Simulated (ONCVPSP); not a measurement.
**How hard is this potassium (K) ONCV potential?**

```
Element                 : K (Z = 19)
Generator               : ONCVPSP 4.0.1
Type                    : optimised norm-conserving Vanderbilt (ONCV)
Functional              : LDA (Perdew-Zunger)
Relativity              : scalar-relativistic
Frozen core             : [Ne]
Valence charge          : 9
Reference configuration : 3s2 3p6 3d1
Partial waves           : 3s: rc 1.90 bohr, ncon 5, nbas 9, qcut 6.1 1/bohr, 2 projectors, debl 2.5 Ha; 3p: rc 1.55 bohr, ncon 4, nbas 7, qcut 8.6 1/bohr, 2 projectors, debl 4 Ha; 3d: rc 4.00 bohr, ncon 4, nbas 7, qcut 2 1/bohr, 2 projectors, debl 0.9 Ha
Local potential         : polynomial inside 1.05 bohr (lpopt 1, dvloc0 4 Ha)
Core correction         : none
```

Q: For each optimised wave give the share of its norm inside rc, the residual kinetic energy above qcut (Ha) and the cutoffs (Ha) for errors of 10, 1, 0.1 and 0.01 mHa per electron.

A:

```json
{"wave": "3s", "norm inside rc": "0.897", "residual KE": "3.3e-05", "10 mHa": "9.7", "1 mHa": "13.9", "0.1 mHa": "17.0", "0.01 mHa": "40.3"}
{"wave": "s projector 2", "norm inside rc": "0.108", "residual KE": "6.1e-05", "10 mHa": "9.1", "1 mHa": "14.2", "0.1 mHa": "17.8", "0.01 mHa": "41.5"}
{"wave": "3p", "norm inside rc": "0.641", "residual KE": "1.8e-07", "10 mHa": "8.5", "1 mHa": "11.8", "0.1 mHa": "23.9", "0.01 mHa": "29.8"}
{"wave": "p projector 2", "norm inside rc": "0.110", "residual KE": "5.0e-06", "10 mHa": "10.2", "1 mHa": "13.6", "0.1 mHa": "30.1", "0.01 mHa": "35.4"}
{"wave": "3d", "norm inside rc": "0.207", "residual KE": "1.1e-02", "10 mHa": "2.1", "1 mHa": "8.3", "0.1 mHa": "10.8", "0.01 mHa": "13.5"}
{"wave": "d projector 2", "norm inside rc": "0.274", "residual KE": "4.5e-01", "10 mHa": "7.7", "1 mHa": "13.6", "0.1 mHa": "16.4", "0.01 mHa": "20.9"}
```

The occupied waves need 14 Ha and 24 Ha for 1 and 0.1 mHa. 4 of 4 tests not solved or not reliable.

The ONCVPSP run behind this needed 5.5 s (wall time) on one thread (processor not recorded).
